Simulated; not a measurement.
Reactions of BFH4O2Si, SMILES `OB[SiH](O)F`.

Computed with an electronic-structure code on PBE0-D4/def2-TZVP structures; ΔE is electronic, products minus reactants. CCSD(T)/CBS is the MP2 limit (def2-TZVPP, def2-QZVPP) plus CCSD(T) − MP2 in def2-TZVPP, frozen cores. This one scheme is used for every species. DFT in def2-TZVPP. B3LYP here is the variant with VWN-RPA as its local correlation; programs differ in this. No spin–orbit coupling; open shells (•) take unrestricted orbitals. One conformer a species, not always the lowest. Close contacts that the SMILES don't draw, and that count in the energies: S···B 2.14 Å in `BCSBO`.

```csv
reaction,CCSD(T)/CBS(def2) (kJ/mol)
`OB[SiH](O)F` + `C[SiH](N)O` → `C[Si@H](O)N[Si@@H](O)F` + `BO`,-124
`OB[SiH](O)F` + `BCS` → `BCSBO` + `O[SiH2]F`,-137
`OB[SiH](O)F` → `OBO` + `F[SiH]`,?
`OB[SiH](O)F` → `[BH]O`• + `O[SiH]F`•,376
`OB[SiH](O)F` → `B[Si](O)(O)F`,20
```

Task: Fill in the missing values. (Best estimate.)

Result: Computed: `OB[SiH](O)F` → `OBO` + `F[SiH]`: +147.2 kJ/mol.

Largest T1 diagnostic: 0.016, for `[BH]O`•.

Wall-clock times of runs on species here: PBE0-D4/def2-TZVP vibrational analysis (9 runs), 3.7 s to 2.6 min each. They ran on 2 threads of Arm Neoverse V1 or Arm Neoverse V2 (where recorded). Some shared hosts; development build.
